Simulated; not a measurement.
Species: the oxygen ion O2+. Configuration: [He] 2s2 2p2.

Calculated with a radial shooting solver on a logarithmic mesh with Libxc functionals: scalar-relativistic Kohn-Sham, PBE, spin-polarised, spherical densities, point nucleus; open shells are filled with parallel spins first.

Energy parts (eV):
total: -1993.256
kinetic: 1992.239
electron-nucleus: -4514.653
Hartree: 730.098
exchange-correlation: -200.940

Orbitals (lengths in bohr, moments of r in powers of bohr):
orbital	occ.	eigenvalue (eV)	<r^2>
1s up	1	-558.0070	0.05385
1s down	1	-556.2293	0.05351
2s up	1	-60.1297	1.235
2s down	1	-55.4189	1.298
2p up	2	-45.0849	1.215
2p down	0	-40.3078	1.320

The highest occupied level is 2p up at -45.085 eV. The density falls to 0.001 e/bohr^3 at r = 2.56 bohr.

Time and hardware: the run behind this took 0.08 s of wall time on one thread (processor not recorded).
